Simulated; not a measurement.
The praseodymium ion Pr+, 58 electrons, occupied as [Xe] 4f3 6s1 (the NIST ground configuration).

Calculated with a radial shooting solver on a logarithmic mesh with Libxc functionals: scalar-relativistic Kohn-Sham, HCTH/407, spin-polarised, spherical densities, point nucleus; open shells are filled with parallel spins first (spin-orbit coupling, left out, can overturn this in heavy ions).

Energy parts (Ry):
part                       energy
total                 -18485.5011
kinetic                19631.5763
electron-nucleus      -44821.9787
Hartree                 7147.9918
exchange-correlation    -443.0905

Orbitals (lengths in bohr, moments of r in powers of bohr):
| orbital | occ. | eigenvalue (Ry) | <r^4> | <1/r> |
|---|---|---|---|---|
| 1s up | 1 | -3073.108 | 1.647e-06 | 64.66 |
| 1s down | 1 | -3073.107 | 1.647e-06 | 64.66 |
| 2s up | 1 | -495.3196 | 0.0002698 | 14.93 |
| 2s down | 1 | -495.3182 | 0.0002698 | 14.93 |
| 2p up | 3 | -443.4676 | 0.0001979 | 14.11 |
| 2p down | 3 | -443.4665 | 0.0001979 | 14.11 |
| 3s up | 1 | -107.3150 | 0.01085 | 5.433 |
| 3s down | 1 | -107.2517 | 0.01083 | 5.435 |
| 3p up | 3 | -90.87891 | 0.01132 | 5.140 |
| 3p down | 3 | -90.81557 | 0.01130 | 5.143 |
| 3d up | 5 | -67.79878 | 0.009303 | 4.880 |
| 3d down | 5 | -67.74962 | 0.009271 | 4.883 |
| 4s up | 1 | -21.76494 | 0.2776 | 2.268 |
| 4s down | 1 | -21.59154 | 0.2768 | 2.269 |
| 4p up | 3 | -16.38942 | 0.3648 | 2.091 |
| 4p down | 3 | -16.21306 | 0.3637 | 2.092 |
| 4d up | 5 | -8.69521 | 0.6105 | 1.824 |
| 4d down | 5 | -8.51275 | 0.6107 | 1.826 |
| 5s up | 1 | -3.37025 | 9.372 | 0.8835 |
| 5s down | 1 | -3.23995 | 9.882 | 0.8715 |
| 5p up | 3 | -2.06131 | 18.47 | 0.7488 |
| 5p down | 3 | -1.96390 | 20.53 | 0.7329 |
| 4f up | 3 | -0.62102 | 9.912 | 1.215 |
| 6s down | 0 | -0.61749 | 208.5 | 0.3490 |
| 6s up | 1 | -0.61087 | 496.8 | 0.3107 |
| 4f down | 0 | -0.46022 | 13.40 | 1.172 |

The highest occupied level is 6s up at -8.311 eV. The configuration is held as typed, so some empty levels lie below it. Summed over all electrons, <r^2> = 61.14 bohr^2, which gives a Langevin (diamagnetic) susceptibility term of -48.4 x 10^-6 cm^3/mol. Spin moment in Bohr magnetons: 4. For comparison, the ionisation energy in NIST's Atomic Spectra Database is 10.63 eV (semi-empirical). In exact Kohn-Sham theory the highest level is minus the ionisation energy, but local and semilocal functionals leave it too shallow, through self-interaction and a potential that decays too fast; potentials with the right tail come closer. The density falls to 0.001 e/bohr^3 at r = 4.62 bohr.

Timing: the run behind this took 0.41 s of wall time on one thread (processor not recorded).
